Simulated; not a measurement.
Calculated with an electronic-structure code (gas phase, PBE0-D4/def2-TZVP geometries, no zero-point term in ΔE). CBS: MP2 limit from def2 TZ/QZ plus the TZ coupled-cluster correction, frozen cores. Functionals use def2-TZVPP. B3LYP here is the variant with VWN-RPA as its local correlation; programs differ in this. Elements past krypton have def2 core potentials. For Ga, In outer-core shells are correlated without core-valence functions, which leaves a few kJ/mol of doubt a bond. Scalar relativity is left out up to krypton. One conformer a species, not always the lowest.

Consider the substitution at a C–Ga bond: `[CH3][Ga]([F])[SH]` + `[OH][In]([OH])[OH]` → `C[O][In]([OH])[OH]` + `[F][GaH][SH]`.

```
       level  ΔE (kJ/mol)
    B3LYP-D4         98.2
     ωB97M-V        102.9
        PBE0        102.8
HF/CBS(def2)         88.1
```

(1) What does CCSD(T)/CBS give? (An estimate is asked.)

Largest T1 diagnostic among the species: 0.017.

Results:

(1) Computed: +110.0 kJ/mol. The listed levels differ from it by -11.8, -7.1, -7.2, -21.9 kJ/mol.

In def2-TZVPP, CCSD(T) changes the Hartree–Fock value by +16.1 kJ/mol (the triples alone add +1.0 kJ/mol) and MP2 changes it by +24.7 kJ/mol.

CCSD(T)/CBS has its own doubt, a few kJ/mol and more with outer-core shells, so smaller differences from it don't rank the levels.

Wall times of runs on species here (5 to 10 atoms): PBE0-D4/def2-TZVPP single point (4 runs), 2.4 to 4 s each; PBE0-D4/def2-TZVP vibrational analysis (3 runs), 77 s to 4.6 min each. They ran on 2 to 4 threads of AMD EPYC 7R13 or Arm Neoverse V1 (where recorded). Some hosts were shared with other jobs. The program was a development build.
